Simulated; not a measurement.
`[SiH3][GeH2][SiH3]` + `BC` → `B[CH2][GeH2][SiH3]` + SiH₄  (formal exchange of groups at a Ge–Si bond)

Program: an electronic-structure code. Geometries: PBE0-D4/def2-TZVP. ΔE: electronic, gas phase. CCSD(T)/CBS is the MP2 limit (def2-TZVPP, def2-QZVPP) plus CCSD(T) − MP2 in def2-TZVPP, frozen cores. This one scheme is used for every species. DFT in def2-TZVPP. For Ge outer-core shells are correlated without core-valence functions, which leaves a few kJ/mol of doubt a bond. Scalar relativity is left out up to krypton. Each species was taken in one conformer, which may not be the lowest.

| species | PBE0 energy (Eh) |
| --- | --- |
| `[SiH3][GeH2][SiH3]` | -2660.29511 |
| `BC` | -65.86804 |
| `B[CH2][GeH2][SiH3]` | -2434.39689 |
| SiH₄ | -291.75661 |

Question: Work out ΔE.

Answer: ΔE = (-2434.39689) + (-291.75661) − (-2660.29511) − (-65.86804) = 0.00965 Eh = +25.3 kJ/mol. CCSD(T)/CBS gives +15.4 kJ/mol.

Largest T1 diagnostic among the species: 0.012.

The D4 term adds −5.5 kJ/mol with B3LYP and −2.8 kJ/mol with PBE0; it sums over pairs of atoms, weighted by their polarisabilities, and B3LYP, whose exchange is more repulsive, gets the larger term. In def2-TZVPP, CCSD(T) changes the Hartree–Fock value by −18.2 kJ/mol (the triples alone add −3.7 kJ/mol) and MP2 changes it by −23.2 kJ/mol.

B3LYP here is the variant with VWN-RPA as its local correlation; programs differ in this.

Wall times of runs on species here (5 to 13 atoms): PBE0-D4/def2-TZVPP single point (4 runs), 0.45 to 4.7 s each; CCSD(T)/def2-TZVPP single point (4 runs), 1 s to 4.8 min each. They ran on 2 to 4 threads of Arm Neoverse V1 (where recorded). Some hosts were shared with other jobs. The program was a development build.
